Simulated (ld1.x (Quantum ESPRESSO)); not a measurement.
## Pseudopotential generation for magnesium (Mg): PAW, PBEsol, scalar-relativistic.

ld1.x (Quantum ESPRESSO) 7.5 was run on this input:

```
&input
   title='Mg', zed=12., rel=1, dft='PBESOL', iswitch=3,
   config='[Ne] 3s1 3p0 3d-2',
   nld=3, rlderiv=3.65, eminld=-3.0, emaxld=5.0, deld=0.02
 /
 &inputp
   pseudotype=3, lpaw=.true., tm=.true., lloc=-1, rcloc=1.60,
   nlcc=.true., new_core_ps=.true.,
   which_augfun='PSQ', rmatch_augfun_nc=.true.,
   file_pseudopw='Mg.UPF', file_wfcaegen='ae.wfc', file_wfcncgen='nc.wfc', file_beta='beta', file_chi='chi', file_wfcusgen='us.wfc'
 /
6
3S  1  0   1.00   0.00  1.40  1.75  0.0
3S  1  0   0.00  -0.40  1.40  1.75  0.0
3P  2  1   0.00   0.00  2.80  3.35  0.0
3P  2  1   0.00   2.05  2.80  3.35  0.0
3D  3  2  -2.00   0.45  2.15  2.75  0.0
3D  3  2  -2.00   0.85  2.15  2.75  0.0
 &test
   configts(1)='3s1 3p0'
 /
```

Command:

```bash
ld1.x < Mg.in > Mg.out
```

Resulting log (shortened: banner, matrices, multipoles, cross overlaps and the repeated all-electron block are left out):

```
[... start of the log left out ...]
     s(2P/2P) =  1.000000  <r> =   0.6879  <r2> =    0.6074  r(max) =   0.4796
     s(3S/3S) =  1.000000  <r> =   2.8032  <r2> =    9.0627  r(max) =   2.3752
     s(3P/3P) =  1.000000  <r> =   3.4973  <r2> =   14.2160  r(max) =   2.9376

     ------------------------ End of All-electron run ------------------------

     --------------------- Generating PAW atomic setup --------------------

      Generating local potential from pseudized AE potential:
      Matching radius rcloc =   1.6000

      Local pseudo, rcloc= 1.592 Estimated cut-off energy=     9.20 Ry

      Computing core charge for nlcc:

       r > 1.65 : true rho core
      Core charge pseudized with two Bessel functions
      Integrated core pseudo-charge :   2.68
      Wfc-us  3S rcutus= 1.760  Estimated cut-off energy=    38.54 Ry
      Wfc-us  3S rcutus= 1.760  Estimated cut-off energy=    13.51 Ry
      Wfc-us  3P rcutus= 3.371  Estimated cut-off energy=     6.76 Ry
      Wfc-us  3P rcutus= 3.371  Estimated cut-off energy=     6.62 Ry
      Wfc-us  3D rcutus= 2.760  Estimated cut-off energy=    14.96 Ry
      Wfc-us  3D rcutus= 2.760  Estimated cut-off energy=    16.00 Ry

     Required augmentation: PSQ   radius:    3.350000

     Q pseudized with Bessel functions
     Expected ecutrho=     152.1758 due to l1=  0   l2=  1

 %%%%%%%%%%%%%%%%%%%%%%%%%%%%%%%%%%%%%%%%%%%%%%%%%%%%%%%%%%%%%%%%%%%%%%%%%%%%%%
     Error in routine new_paw_hamiltonian (1):
     negative rho
 %%%%%%%%%%%%%%%%%%%%%%%%%%%%%%%%%%%%%%%%%%%%%%%%%%%%%%%%%%%%%%%%%%%%%%%%%%%%%%

     stopping ...
```

The run stopped because the spherical valence density built from the smooth waves and the augmentation charge turned negative at some radius.

The run took about 0.14 s on one core of a shared server CPU.
